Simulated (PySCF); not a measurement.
C3H, SMILES [CH-][C][C] (connectivity only; charge and spin as stated), charge -1, multiplicity 1. Atoms are numbered in the order given.

```xyz
4

C      0.1618     1.2194     0.0000
C      0.0069    -0.1135     0.0000
C     -0.0297    -1.3912     0.0000
H     -0.8336     1.7118     0.0000
```
Charge -1, spin multiplicity 1.

Geometry optimised at PBE0-D3(BJ)/def2-TZVPD.

Computed with CAM-B3LYP/def2-TZVPD run with PySCF.

Mulliken values depend strongly on the basis, most of all with diffuse functions as here. ESP charges are fitted to the potential on shells at 1.4 to 2.0 van der Waals radii. Atomic charges (e):

| atom | IAO | Mulliken | meta-Löwdin | ESP fit |
|---|---|---|---|---|
| C1 | -0.46 | -0.80 | -0.43 | -0.99 |
| C2 | -0.17 | 0.51 | -0.18 | 0.74 |
| C3 | -0.47 | -0.76 | -0.46 | -0.96 |
| H4 | 0.10 | 0.05 | 0.07 | 0.21 |
